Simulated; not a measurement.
AlMe2F (C₂H₆AlF). Total charge 0; singlet. Geometry PBE-D4/def2-SVP, basis def2-TZVP.

```csv
run,HOMO (eV),LUMO (eV)
A,-9.34,0.54
B,-7.96,-0.34
C,-11.04,2.30
D,-10.18,1.20
E,-6.66,-1.12
F,-7.00,-0.94
```

The runs used B97M-V, CAM-B3LYP, HF, PBE, PBE0, ωB97M-V. Estimate which is which.

A CAM-B3LYP (range-separated); B PBE0 (25 % exact exchange); C HF (100 % exact exchange); D ωB97M-V (range-separated); E PBE (0 % exact exchange); F B97M-V (0 % exact exchange). Exact exchange lowers occupied and raises empty levels; among semilocal functionals meta-GGAs tend to open the gap a little, and such runs are hard to tell apart. The gap grows from 5.54 eV (PBE) to 13.34 eV (HF).

Timing: 6 timed runs behind this (inputs of 10 atoms) took 0.6 to 4.4 s of wall time each (median 1.7 s), on 4 threads of Arm Neoverse V2. The hosts were shared with other jobs. The program was a development build.
